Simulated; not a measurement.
Relaxation of C2H2SSe (6 atoms, charge 0, multiplicity 1), to a largest force component of 0.02 eV/Å in at most 50 steps.

All numbers below come from an electronic-structure code, RKS r2SCANh-D4/def2-SVP.

```xyz
6
Properties=species:S:1:pos:R:3:forces:R:3
S -0.227 -2.231 0.327 -0.42 -5.71 0.89
C -0.388 -0.773 0.125 4.82 6.64 -0.95
C 0.265 0.541 0.005 2.80 -3.29 4.65
Se -1.187 0.831 -0.832 -9.72 2.37 -2.99
H -1.590 1.834 -1.915 1.89 0.13 -0.64
H 0.395 1.066 0.998 0.63 -0.14 -0.96
```

Question: Where does it end, and by what steps?

Answer: It converged. After 10 steps the energy has fallen by 4.092 eV; Se4 moved furthest, 0.73 Å. The start is strongly strained (largest force component 10 eV/Å), so its close contacts needn't be bonds. Parted: C2–Se4 (2.03 → 2.76 Å).

| step | energy less start (eV) | largest force component (eV/Å) | accepted |
| --- | --- | --- | --- |
| 0 | 0.0000 | 9.725 | yes |
| 1 | -1.9893 | 4.695 | yes |
| 2 | -3.1480 | 1.999 | yes |
| 3 | -3.6823 | 1.302 | yes |
| 4 | -3.8793 | 1.568 | yes |
| 5 | -4.0235 | 0.902 | yes |
| 6 | -4.0757 | 0.342 | yes |
| 7 | -4.0865 | 0.215 | yes |
| 8 | -4.0915 | 0.033 | yes |
| 9 | -4.0919 | 0.021 | yes |
| 10 | -4.0919 | 0.013 | yes |

```xyz
6
Properties=species:S:1:pos:R:3
S -0.059 -2.369 0.173
C -0.132 -0.813 0.195
C -0.213 0.500 0.201
Se -1.747 1.267 -0.642
H -1.097 1.552 -1.934
H 0.516 1.131 0.714
```

Whether the end is a true minimum wasn't checked by a vibrational analysis.

Run time: 41 s on 2 threads of Arm Neoverse V2, with other jobs on the host, peak memory 0.2 GiB.
